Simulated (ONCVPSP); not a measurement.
Building the ONCV potential for phosphorus (PBE, scalar-relativistic).

```json
{"Element": "P (Z = 15)", "Generator": "ONCVPSP 4.0.1", "Type": "optimised norm-conserving Vanderbilt (ONCV)", "Functional": "PBE", "Relativity": "scalar-relativistic", "Frozen core": "[Ne]", "Valence charge": "5", "Reference configuration": "3s2 3p3", "Partial waves": "3s: rc 1.20 bohr, ncon 3, nbas 7, qcut 4.7 1/bohr, 2 projectors, debl 2 Ha; 3p: rc 1.40 bohr, ncon 4, nbas 8, qcut 4.9 1/bohr, 1 projector; d scattering state at 0.33 Ha: rc 1.05 bohr, ncon 4, nbas 8, qcut 10.6 1/bohr, 2 projectors, debl 1.8 Ha", "Local potential": "polynomial inside 0.85 bohr (lpopt 2, dvloc0 3 Ha)", "Core correction": "none"}
```

All-electron outer shells of the reference configuration (PBE, scalar-relativistic, ld1.x):

```tsv
shell	level (eV)	outermost node (bohr)	outermost maximum (bohr)
2s	-173.99	0.14	0.42
2p	-124.49	–	0.36
3s	-13.97	0.65	1.58
3p	-5.51	0.64	1.83
```

Results:

| Item | Value |
| --- | --- |
| Cutoffs needed | 12 Ha and 92 Ha (the cutoffs (Ha) at which the residual kinetic energy of the hardest occupied pseudo-wave falls to 1 and 0.1 mHa per electron) The cutoffs count occupied waves only; projector 2 of the s channel, the hardest unoccupied one, needs 50 Ha at the loose tolerance. |
| Ghost test | ghosts flagged at negative energy: s at -165.7 eV; no localised positive-energy state flagged; a true bound ghost makes a file unfit for plane-wave use |
| Largest excitation error | +169 meV (all-electron minus pseudo) for 3s1 3p0, out of 4 test configurations |

Generation and tests took about 3.5 s on one core of a shared server CPU.
